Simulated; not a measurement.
Starting geometry of a relaxation: Ca2O2, start arrangement: butterfly, atoms in the order Ca-O-Ca-O.

```xyz
4

Ca     0.0000     1.3582    -0.5840
O      2.0373     0.0000     0.5840
Ca     0.0000    -1.3582    -0.5840
O     -2.0373     0.0000     0.5840
```
Charge 0, spin multiplicity 1.

**Question.** What does the optimisation end at, by PBE0-D3(BJ)/def2-TZVP, restricted?

**Answer.** After 9 energy evaluations the energy has fallen by 733.7 kJ/mol and the network of the start is kept, and the end is planar, 4 bonds (2 Ca with 2 neighbours, 2 O with 2 neighbours). The end point (D2h): minimum.

Final geometry:
```xyz
4

Ca     0.0000     1.4750     0.0001
O      1.3999     0.0000    -0.0001
Ca     0.0000    -1.4750     0.0001
O     -1.3999     0.0000    -0.0001
```

The multiplicity was held at 1; other spin states were not compared, and one may lie lower. Bonds are judged by distance (1.2 times the sum of covalent radii, 1.32 for bridging hydrogen, 1.5 where pieces are held stiffly; atoms across a flat four-ring of two O, N, S or halogen bridges, and doubly bridged s-block atoms, are not joined).
